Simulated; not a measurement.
All-electron atom: Sm II in [Kr] 4d10 4f6 5p6 6s1 7s2 (not the ground configuration). Method: Dirac Kohn-Sham, BLYP, spin-unpolarised, spherical densities, finite nucleus; open shells fill j = l - 1/2 first; Fermi nuclear charge, rms radius 5.0819 fm; computed with a radial shooting solver on a logarithmic mesh with Libxc functionals.

Spin-orbit splittings of the eigenvalues, e(l+1/2) - e(l-1/2), with zeta = 2 splitting/(2l+1) and mean radii in bohr:

shell,occ.,splitting (eV),zeta (eV),<r> j=l-1/2,<r> j=l+1/2
2p,6,603.1,402.1,0.08072,0.08734
3p,6,122.1,81.41,0.2442,0.2569
3d,10,26.53,10.61,0.2286,0.2326
4p,6,26.77,17.85,0.5937,0.6227
4d,10,4.780,1.912,0.6652,0.6755
4f,6,0.5786,0.1653,0.9157,0.9260
5p,6,4.038,2.692,1.517,1.594

Timing: the calculation behind this took 0.15 s of wall time on one thread (processor not recorded).
